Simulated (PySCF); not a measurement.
# Ionisation energy of U by level of theory

U [Rn] 5f3 6d1 7s2 [5f5/2^3 6d3/2^1, M_J = 6] → U⁺ [Rn] 5f3 7s2 [5f5/2^3, M_J = 9/2], as a difference of total energies. All numbers are calculated (PySCF 2.14, the two-component X2C-1e Hamiltonian, in dyall-v2z (26s23p17d12f2g, 282 functions)). Correlated levels: [Kr] 4d10 4f14 frozen; the 180 highest virtual spinors dropped. "Screened" scales the spin-orbit matrix elements by Boettger's factors to mimic the two-electron term; Breit and QED terms are absent.

```csv
method,ionisation energy (eV)
GHF (spin-free),5.648
GMP2 (spin-free),5.712
GHF (screened spin-orbit),5.989
GMP2 (screened spin-orbit),5.795
```

Problem. How much does correlation contribute at GMP2 (screened spin-orbit)?

Solution. 5.795 − (5.989) = -0.194 eV, measured against GHF (screened spin-orbit).

The spin-free rows relax to the high-spin LS determinant and lack the spin-orbit shift.

The labels give the starting determinants; with spin-orbit coupling the two ends relaxed to ⟨J²⟩ = 43.53, ⟨L²⟩ = 76.57, ⟨S²⟩ = 8.05 and ⟨J²⟩ = 25.82, ⟨L²⟩ = 40.82, ⟨S²⟩ = 3.78.

MP2 underrates the near-degeneracy of ns² with np² in the lower species.

The determinant of U and of U⁺ mixes levels of different J (the jj label is only the starting occupation), so the difference between spin-free and spin-orbit rows is not the physical spin-orbit shift.

For comparison: 6.194 eV (measured; NIST Atomic Spectra Database, ionization energies).
